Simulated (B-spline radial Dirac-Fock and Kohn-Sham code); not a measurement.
## Form factor and incoherent scattering function of U⁸⁸⁺

System: the U⁸⁸⁺ ion in the configuration [He] 2s2.

Method: configuration-average Dirac-Fock orbitals. Computed with a radial finite-basis atomic code. f₀ is the Fourier transform of the spherical electron density, S the Waller-Hartree incoherent function, and s = sin θ/λ. The electron scattering factor follows from the Mott-Bethe formula f_e = 0.023934 Å⁻¹·(Z − f₀)/s².

```csv
s (Å⁻¹),f₀,S,f_e (Å)
0,4.000,0.000,–
0.05,4.000,0.000,842.478
0.1,3.999,0.001,210.621
0.15,3.999,0.003,93.610
0.2,3.998,0.005,52.656
0.25,3.996,0.007,33.700
0.3,3.995,0.010,23.403
0.35,3.993,0.014,17.195
0.4,3.991,0.018,13.165
0.45,3.989,0.023,10.402
0.5,3.986,0.028,8.426
0.6,3.980,0.040,5.852
0.7,3.972,0.055,4.300
0.8,3.964,0.071,3.292
0.9,3.955,0.090,2.602
1,3.944,0.110,2.108
1.1,3.933,0.133,1.742
1.2,3.920,0.157,1.464
1.4,3.892,0.211,1.076
1.6,3.860,0.272,0.824
1.8,3.824,0.338,0.651
2,3.785,0.410,0.528
2.5,3.674,0.606,0.338
3,3.546,0.818,0.235
3.5,3.405,1.035,0.173
4,3.257,1.246,0.133
5,2.952,1.626,0.085
6,2.657,1.925,0.059
```

f₀ starts at the number of electrons, 4. The sum of ⟨r²⟩ over the electrons is 0.007677 bohr². For an ion f_e diverges as s goes to zero, because of the net charge.
